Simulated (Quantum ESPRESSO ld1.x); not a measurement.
The mendelevium ion Md+, configuration [Hg] 5f13 6p4 7s1 7p2 (not the ground configuration).

Calculated with ld1.x of Quantum ESPRESSO 7.5: scalar-relativistic Kohn-Sham, relativistic LDA (MacDonald-Vosko exchange, VWN5 correlation), spin-unpolarised, spherical densities, point nucleus.

Energy parts (eV):
total: -967134.9
kinetic: 1190065.6
electron-nucleus: -2498423.9
Hartree: 353597.1
exchange-correlation: -12373.7

Orbitals (lengths in bohr, moments of r in powers of bohr; <r^-3> diverges for s and p1/2; r(90%) holds 90 % of the orbital's charge):
\begin{tabular}{lrrrrrr}
orbital & occ. & eigenvalue (eV) & <r^4> & <r^-3> & r(90%) & <r^2> \\ \hline
1s & 2 & -145530 & 1.181e-07 & - & 0.0222 & 0.0001996 \\
2s & 2 & -28263.4 & 0.00001540 & - & 0.0779 & 0.002946 \\
2p & 6 & -22594.8 & 0.00001568 & 70580 & 0.0782 & 0.002794 \\
3s & 2 & -7359.07 & 0.0005414 & - & 0.189 & 0.01892 \\
3p & 6 & -5818.58 & 0.0007018 & 17790 & 0.202 & 0.02118 \\
3d & 10 & -4683.66 & 0.0005478 & 1805 & 0.191 & 0.01777 \\
4s & 2 & -1984.44 & 0.01044 & - & 0.394 & 0.08559 \\
4p & 6 & -1483.33 & 0.01536 & 4918 & 0.434 & 0.1030 \\
4d & 10 & -1049.95 & 0.01873 & 462.8 & 0.458 & 0.1110 \\
4f & 14 & -612.297 & 0.01871 & 107.4 & 0.459 & 0.1042 \\
5s & 2 & -471.870 & 0.1673 & - & 0.784 & 0.3463 \\
5p & 6 & -310.101 & 0.2884 & 1289 & 0.900 & 0.4503 \\
5d & 10 & -160.608 & 0.5514 & 101.9 & 1.06 & 0.6059 \\
6s & 2 & -80.8924 & 3.925 & - & 1.73 & 1.656 \\
6p & 4 & -43.1477 & 10.26 & 200.9 & 2.20 & 2.626 \\
5f & 13 & -24.6771 & 3.514 & 12.73 & 1.65 & 1.313 \\
7s & 1 & -14.6766 & 151.6 & - & 4.33 & 10.21 \\
6d & 0 & -13.1016 & 69.37 & 7.670 & 3.57 & 6.423 \\
7p & 2 & -8.1691 & 498.3 & 24.56 & 5.84 & 18.46 \\
6f & 0 & -1.6583 & 7715 & 0.08321 & 11.6 & 66.24 \\
\end{tabular}

The highest occupied level is 7p at -8.169 eV. The configuration is held as typed, so some empty levels lie below it. The density falls to 0.001 e/bohr^3 at r = 5.30 bohr.

Run time: the calculation behind this took 0.85 s of wall time on one thread (processor not recorded).
